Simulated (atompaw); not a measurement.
**Ce: PAW (atompaw) pseudisation with LDA (PW92), scalar-relativistic reference atom.**

Ce, PAW, made with atompaw 4.2.0.5 (LDA (PW92), scalar-relativistic). Core [Kr] 4d10, reference 4f1 5s2 5p6 5d1 6s1.75 6p0.25. Waves: 5s (bound): rc 2.65 bohr; 6s (bound): rc 3.00 bohr; 5p (bound): rc 2.60 bohr; 6p (bound): rc 3.00 bohr; 5d (bound): rc 3.00 bohr; 5d channel at 1.75 Ry: rc 3.00 bohr; 4f (bound): rc 0.90 bohr; 4f channel at 0.7 Ry: rc 0.90 bohr. Local part: troulliermartins scheme with l = 4 at 0 Ry, radius 2.55 bohr. Core correction: smooth core density matched at 1.70 bohr. Augmentation charge: besselshape compensation charge, radius 2.80 bohr; PAW radius 3.00 bohr; waves and projectors: custom polynom gramschmidtortho.

All-electron outer shells of the reference configuration (LDA (PW92), scalar-relativistic, ld1.x):

```json
{"shell": "4p", "level (eV)": "-210.92", "outermost node (bohr)": "0.33", "outermost maximum (bohr)": "0.62"}
{"shell": "4d", "level (eV)": "-110.73", "outermost node (bohr)": "0.31", "outermost maximum (bohr)": "0.66"}
{"shell": "5s", "level (eV)": "-41.02", "outermost node (bohr)": "0.75", "outermost maximum (bohr)": "1.37"}
{"shell": "5p", "level (eV)": "-23.59", "outermost node (bohr)": "0.81", "outermost maximum (bohr)": "1.53"}
{"shell": "4f", "level (eV)": "-5.91", "outermost node (bohr)": "–", "outermost maximum (bohr)": "0.71"}
{"shell": "6s", "level (eV)": "-4.05", "outermost node (bohr)": "1.81", "outermost maximum (bohr)": "3.68"}
{"shell": "5d", "level (eV)": "-3.42", "outermost node (bohr)": "0.92", "outermost maximum (bohr)": "2.18"}
{"shell": "6p", "level (eV)": "-1.56", "outermost node (bohr)": "2.15", "outermost maximum (bohr)": "4.84"}
```

(1) Estimate the cutoffs (Ry, on a coarse ladder) from which the occupation-weighted sum of valence levels, in a spherical-Bessel basis at the reference potential, stays within 10 and 1 mRy of its value at 400 Ry.

(2) Does the potential have ghost states?

(3) Is the overlap operator S = 1 + Σ q|β⟩⟨β| positive definite (Bessel basis up to 400 Ry)?

(4) Which valence shell sets the plane-wave cutoff?

Answers

(1) 140 Ry and 260 Ry.

(2) No extra level below or beside the all-electron valence levels (s, p, d, f tested).

(3) Yes: its lowest eigenvalue is 0.66 (s channel).

(4) 4f: its level needs 260 Ry to come within 1 mRy, against 12 Ry for 5p.

Time and hardware: the atompaw run behind this took 19 s of wall time on one thread (processor not recorded).
